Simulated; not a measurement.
All-electron atom: neutral neon in [Ne].

All-electron calculation, non-relativistic Kohn-Sham, LDA (Slater exchange, VWN5 correlation), spin-polarised, spherical densities, point nucleus. Program: a radial shooting solver on a logarithmic mesh with Libxc functionals.

Energy parts (eV):
part                     energy
total                 -3489.411
kinetic                3475.946
electron-nucleus      -8435.209
Hartree                1788.509
exchange-correlation   -318.657

Orbitals (lengths in bohr, moments of r in powers of bohr; <r^-3> diverges for s and p1/2):
[
 {"orbital": "1s", "occ.": "2", "eigenvalue (eV)": "-824.6643", "<r>": "0.1589", "<r^-3>": "-"},
 {"orbital": "2s", "occ.": "2", "eigenvalue (eV)": "-35.9955", "<r>": "0.9042", "<r^-3>": "-"},
 {"orbital": "2p", "occ.": "6", "eigenvalue (eV)": "-13.5522", "<r>": "0.9815", "<r^-3>": "11.29"}
]

The highest occupied level is 2p at -13.552 eV. For comparison, the ionisation energy in NIST's Atomic Spectra Database is 21.565 eV (measured). In exact Kohn-Sham theory the highest level is minus the ionisation energy, but local and semilocal functionals leave it too shallow, through self-interaction and a potential that decays too fast; potentials with the right tail come closer. The electron density at the nucleus is 614.5 e/bohr^3. Virial ratio -V/T = 2.00387.

The calculation behind this needed 0.06 s of wall time on one thread (processor not recorded).
